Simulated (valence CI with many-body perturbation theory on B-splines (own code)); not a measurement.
# Level structure of Fl¹⁰⁹⁺

Computed by valence CI with perturbative core correlation (CI+MBPT): three valence electrons over a frozen Dirac-Fock core [He], radial functions for each j: 11 s, 11 p, 9 d, 7 f, 5 g, 2 h, 1 i, with the one-electron correlation potential Σ1, the two-electron term Σ2, the three-electron term Σ3, Breit, model QED; selected CI, second order for the rest (own B-spline code, finite nucleus).

The last digits are not significant, and no measured levels were compared; by estimate large intervals hold to a few tenths of a per cent, small ones and those within an open d or f shell to about a per cent. The start configuration was taken from a lighter ion of the sequence.

Levels 91 to 99 of 99, with energies above the lowest level, (2s^2 2p1/2) J=1/2. "Leading %" is the weight of the configuration and term that name the level; weights of strongly mixed levels are sums over their largest components and can fall short. In the jj column 3d3/2^4 stands for four electrons in 3d with j = 3/2. Lifetimes count E1, E2, E3, M1 and M2 decay at the calculated energies, and are blank where another channel may lead or the interval is too uncertain; long ones can be off by a factor of two.

```
No.  Configuration  Term    J  E (Ry)  Leading %                 Leading jj      g  Lifetime
 91          2p²3s    ²P  1/2  3399.8         64      2p1/2 2p3/2 3s (96 %)  1.249    219 as
 92          2p²3s    ²D  3/2  3400.1         61      2p1/2 2p3/2 3s (97 %)  0.885    230 as
 93          2p²3p   ⁴P°  1/2  3403.2         50  2p1/2 2p3/2 3p1/2 (100 %)  1.694    130 as
 94          2p²3p   ⁴D°  3/2  3403.3         51  2p1/2 2p3/2 3p1/2 (100 %)  1.062    129 as
 95          2p²3p   ²F°  5/2  3403.4         51  2p1/2 2p3/2 3p1/2 (100 %)  0.971    129 as
 96          2p²4d    ²D  5/2  3409.7         38       2p1/2^2 4d5/2 (98 %)  1.179    247 as
 97          2p²4f   ²F°  5/2  3410.2         43       2p1/2^2 4f5/2 (97 %)  0.836    445 as
 98          2p²3p   ²P°  3/2  3414.2         44   2p1/2 2p3/2 3p1/2 (98 %)  1.243    128 as
 99          2p²4f   ²F°  7/2  3420.9         39       2p1/2^2 4f7/2 (98 %)  1.123    473 as
```

Timing: the calculation behind this needed 1.8 min (wall time) on one thread of Arm Neoverse V1. The host was shared, so the time is rough.
